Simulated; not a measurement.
Values are calculated unless marked as measured or tabulated.
Q: The fermium ion Fm+, configuration [Rn] 5f12 7s1. Level of theory: scalar-relativistic Kohn-Sham, BLYP, spin-polarised, spherical densities, point nucleus; open shells are filled with parallel spins first (spin-orbit coupling, left out, can overturn this in heavy ions) (a radial shooting solver on a logarithmic mesh with Libxc functionals). Some entries of the table are withheld. Estimate them.

orbital  occ.  eigenvalue (hartree)  <r^2> (bohr^2)
1s up       1             -5255.589       0.0002038
1s down     1             -5255.589       0.0002038
2s up       1             -1015.674        0.003013
2s down     1             -1015.673        0.003013
2p up       3             -814.1023        0.002844
2p down     3             -814.1017        0.002844
3s up       1             -263.1899         0.01936
3s down     1             -263.1795         0.01936
3p up       3             -208.3738         0.02161
3p down     3             -208.3627         0.02161
3d up       5             -167.3245         0.01814
3d down     5             -167.3157         0.01814
4s up       1             -70.32158         0.08782
4s down     1             -70.31471         0.08782
4p up       3             -52.51001          0.1054
4p down     3             -52.50429          0.1054
4d up       5             -36.87356          0.1140
4d down     5             -36.86714          0.1139
4f up       7             -21.05912          0.1078
4f down     7             -21.04904          0.1078
5s up       1             -16.32972          0.3581
5s down     1             -16.29882          0.3577
5p up       3             -10.62714          0.4646
5p down     3             -10.58787          0.4640
5d up       5              -5.27796          0.6278
5d down     5              -5.23291          0.6272
6s up       1              -2.47093           1.746
6s down     1              -2.43228           1.754
6p up       3              -1.17308           2.918
6p down     3              -1.14390           2.935
5f up       7              -0.44499           1.555
5f down     5              -0.40201           1.589
7s up       1              -0.36442             (1)
7s down     0              -0.34256             (2)

A: 
(1) 7s up <r^2> (bohr^2): 13.39
(2) 7s down <r^2> (bohr^2): 13.72

Timing: the calculation behind this took 0.3 s (wall time) on one thread (processor not recorded).
